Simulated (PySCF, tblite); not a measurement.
Isomers of C4H10NPSi. All values are computed: GFN2-xTB (tblite) harmonic vibrations without scaling, gas phase. This tight-binding method is rough: wavenumbers can miss measured ones by several per cent, in bad cases by 10 to 20. Modes of hydrogen on phosphorus and silicon can be 10 to 20 % off. One conformer each.

Electronic energies: PBE0/pcSseg-1 single points on the GFN2-xTB geometries (PySCF, gas phase).

| SMILES | electronic energy, lowest = 0 (kcal/mol) |
| --- | --- |
| P[SiH2]/N=C/C1CC1 | 11.0 |
| C=CC/C=N/[SiH2]P | 13.6 |
| C[Si@@H](P)C#CCN | 18.8 |
| C=CC(=C)[Si@@H](N)P | 0.0 |

Q: How do GFN2-xTB zero-point energies change the relative energies?

A: 
| SMILES | ZPE (kcal/mol) | of it from modes above 1550 cm⁻¹ | electronic (kcal/mol) | with ZPE, lowest = 0 (kcal/mol) | lowest mode (cm⁻¹) | rings |
| --- | --- | --- | --- | --- | --- | --- |
| C=CC(=C)[Si@@H](N)P | 78.4 | 46.5 | 0.0 | 0.0 | 47 | 0 |
| P[SiH2]/N=C/C1CC1 | 78.7 | 41.7 | 11.0 | 11.3 | 37 | 1 |
| C=CC/C=N/[SiH2]P | 77.4 | 43.8 | 13.6 | 12.6 | 17 | 0 |
| C[Si@@H](P)C#CCN | 79.0 | 46.5 | 18.8 | 19.3 | 9 | 0 |

The zero-point energies span 1.6 kcal/mol, from `C=CC/C=N/[SiH2]P` to `C[Si@@H](P)C#CCN`. The order is unchanged.

Q: And how do the electronic energies of GFN2-xTB itself compare?

A: `C=CC(=C)[Si@@H](N)P` 20.6; `P[SiH2]/N=C/C1CC1` 0.0; `C=CC/C=N/[SiH2]P` 9.2; `C[Si@@H](P)C#CCN` 41.4 kcal/mol, lowest = 0. Against the energies above, taken from the same isomer `C=CC(=C)[Si@@H](N)P`, the largest difference is 31.6 kcal/mol.

Wall-clock times with 17 atoms in the input: PBE0/pcSseg-1 NMR shielding in PySCF (4 runs), 34 to 53 s each. They ran on one thread of Arm Neoverse N1 or Arm Neoverse V1. Each time covers all that its run computed. The hosts were shared with other jobs, which can slow a run.
